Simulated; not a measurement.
Results at the PBE0-D4/def2-TZVP geometry: size of the dipole moment (PBE/def2-TZVPP) 2.95 D; ideal-gas entropy at 298 K and 1 bar (rigid rotor, harmonic PBE0-D4/def2-TZVP) 410 J/(mol·K); zero-point energy (PBE0-D4/def2-TZVP) 85.4 kJ/mol.

Each molecule was computed in one conformer, which needn't be the lowest.

Problem. Which molecule gave them?
A. `[SiH2][SiH3]`•
B. `[F][Sn]([F])[O][SiH3]`•
C. `C[O][Al][CH3]`•
D. `[Br][In][Br]`•

Solution. B. The others give `[Br][In][Br]`•: 2.06, 337, 3.1; `[SiH2][SiH3]`•: 0.06, 292, 103.3; `C[O][Al][CH3]`•: 1.20, 355, 201.2.

Wall times of runs on species here: PBE0-D4/def2-TZVP vibrational analysis (4 runs), 15 to 97 s each. They ran on 2 to 4 threads of AMD EPYC 7R13 or Intel Xeon Platinum 8488C (where recorded), plus one NVIDIA H100 GPU for one of the runs. Some shared hosts and GPUs; development build.
